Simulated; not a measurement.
The einsteinium ion Es49+, 50 electrons, occupied as [Kr] 4d10 4f4.

Method: non-relativistic Kohn-Sham, PBE, spin-polarised, spherical densities, point nucleus; open shells are filled with parallel spins first (spin-orbit coupling, left out, can overturn this in heavy ions); relativity is left out, which matters for an element this heavy; computed with a radial shooting solver on a logarithmic mesh with Libxc functionals.

Energy parts (hartree):
| part | energy |
|---|---|
| total | -28978.8099 |
| kinetic | 28975.7223 |
| electron-nucleus | -64318.8159 |
| Hartree | 6761.4231 |
| exchange-correlation | -397.1394 |

Orbitals (lengths in bohr, moments of r in powers of bohr; r(90%) holds 90 % of the orbital's charge):
orbital  occ.  eigenvalue (hartree)       <r^4>  r(90%)
1s up       1             -4381.699   2.438e-07  0.0271
1s down     1             -4381.700   2.438e-07  0.0271
2s up       1             -839.1813  0.00003765  0.0975
2s down     1             -839.1557  0.00003763  0.0975
2p up       3             -816.4595  0.00002323  0.0865
2p down     3             -816.4448  0.00002323  0.0864
3s up       1             -275.8555    0.001139   0.227
3s down     1             -275.4689    0.001136   0.227
3p up       3             -264.8010   0.0009770   0.219
3p down     3             -264.4533   0.0009746   0.219
3d up       5             -244.2634   0.0006100   0.196
3d down     5             -244.0195   0.0006076   0.196
4s up       1             -123.1538     0.01663   0.441
4s down     1             -122.8497     0.01670   0.441
4p up       3             -117.9462     0.01626   0.440
4p down     3             -117.6344     0.01634   0.440
4d up       5             -108.4404     0.01482   0.432
4d down     5             -108.0993     0.01491   0.433
4f up       4             -96.05321     0.01066   0.401
4f down     0             -95.61946     0.01077   0.402
5s up       0             -69.51666      0.1400   0.745
5s down     0             -69.39173      0.1407   0.746
5p up       0             -66.97895      0.1441   0.752
5p down     0             -66.85257      0.1448   0.753

The highest occupied level is 4f up at -2613.7 eV. The density falls to 0.001 e/bohr^3 at r = 0.87 bohr. Spin moment in Bohr magnetons: 4. Virial ratio -V/T = 2.00011. For comparison, the ionisation energy in NIST's Atomic Spectra Database is 2580 eV (theoretical). In exact Kohn-Sham theory the highest level is minus the ionisation energy, but local and semilocal functionals leave it too shallow, through self-interaction and a potential that decays too fast; potentials with the right tail come closer. The electron density at the nucleus is 7.017e+05 e/bohr^3. Summed over all electrons, <r^2> = 2.632 bohr^2, which gives a Langevin (diamagnetic) susceptibility term of -2.08 x 10^-6 cm^3/mol.

Run time: the calculation behind this took 0.23 s of wall time on one thread (processor not recorded).
